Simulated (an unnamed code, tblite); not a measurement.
Cost and result up the ladder for the cluster Cs2Br2 (4 atoms). Charge 0, multiplicity 1. Geometry: PBE-D4/def2-SVP.

```xyz
4

Cs    0.730   -1.346   -1.844
Cs   -0.727    1.311    1.871
Br   -2.232   -0.577   -0.464
Br    2.229    0.612    0.437
```

The unnamed code on 4 threads of Arm Neoverse N1 on a shared host. Times are rough, summed over both states, and most runs start from the orbitals of an earlier one. PBE0-D4/def2-TZVP serves as the yardstick here, not as an exact answer. The other state is a doublet.

In the def2 sets Cs takes a core potential; there is no spin–orbit coupling. The xTB rows come from tblite. HOMO above LUMO, or a gap near zero within one spin, warns that the state may not be the lowest or that an electron is smeared out. The structure comes from a short search, and lower isomers may exist.

Raw xTB energies of ions are shifted by several eV.

| level | functions | vertical IE (eV) | difference from PBE0-D4/def2-TZVP (eV) | remarks |
| --- | --- | --- | --- | --- |
| PBE0-D4/def2-TZVP | 154 | 7.97 | 0.00 | – |
| r2SCAN-D4/def2-TZVP | 154 | 7.78 | -0.19 | gap within one spin near zero (+1 doublet) |
| PBE-D4/def2-TZVP (with forces) | 154 | 7.58 | -0.39 | gap within one spin near zero (+1 doublet) |
| GFN1-xTB | 26 | 11.24 | 3.27 | – |
| GFN2-xTB | 26 | 12.13 | 4.15 | – |

**Question.** Estimate how long each takes.

**Answer.** PBE-D4/def2-TZVP (with forces) 22 s; PBE0-D4/def2-TZVP 26 s; r2SCAN-D4/def2-TZVP 52 s. On shared hardware such times vary by a factor of up to 3.
